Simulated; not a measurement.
BH7Si3 (`[SiH3][SiH]1B[SiH2]1`). Charge 0, multiplicity 1.

Cartesian coordinates in Å:
```
Si -0.517 0.097 1.848
Si 0.839 -0.720 0.135
B 1.430 0.191 -1.415
Si -0.392 0.549 -1.739
H -1.827 -0.606 1.885
H 0.178 -0.151 3.142
H -0.738 1.556 1.690
H 1.250 -2.127 0.415
H 2.217 -0.220 -2.208
H -1.306 1.184 -0.759
H -1.134 0.248 -2.993
```

**Question.** What are the harmonic wavenumbers in cm⁻¹ at PBE0-D4/def2-TZVP (finite differences of forces, unscaled)? (Estimate.)

**Answer.** The calculation gave: 96, 122, 156, 210, 385, 413, 441, 504, 518, 542, 548, 623, 710, 740, 817, 830, 880, 932, 941, 957, 2185, 2209, 2212, 2222, 2239, 2247, 2677.

**Question.** Is this a minimum?

**Answer.** Yes, all 27 modes are real.

**Question.** Give the ideal-gas thermochemistry at 298.15 K and 1 bar (rigid rotor, harmonic oscillator; point group C1, symmetry number 1).

**Answer.** Zero-point energy 163.6 kJ/mol; H(298) − E = 186.7 kJ/mol; entropy 357.1 J/(mol·K), of which translation 166.6, rotation 114.2, vibration 76.3; G(298) − E = 80.3 kJ/mol. Modes under 100 cm⁻¹ are hindered rotations or soft bends, so the harmonic entropy is rough.

**Question.** And at 400, 500, 600, 800 and 1000 K?

**Answer.** 
| T (K) | H − E (kJ/mol) | S (J/mol/K) | G − E (kJ/mol) |
| --- | --- | --- | --- |
| 400 | 200.9 | 397.8 | 41.8 |
| 500 | 216.8 | 433.2 | 0.2 |
| 600 | 234.2 | 464.9 | -44.7 |
| 800 | 272.4 | 519.7 | -143.4 |
| 1000 | 313.9 | 565.9 | -252.1 |

**Question.** Rotational constants (cm⁻¹)?

**Answer.** 0.1861, 0.06681, 0.0525.

Wall times of runs on this molecule (11 atoms): PBE0-D4/def2-TZVP relaxation, 46 s; PBE0-D4/def2-TZVP vibrational analysis, 3.4 min. They ran on 2 threads of Arm Neoverse V2. The hosts were shared, so the times are rough. The program was a development build.
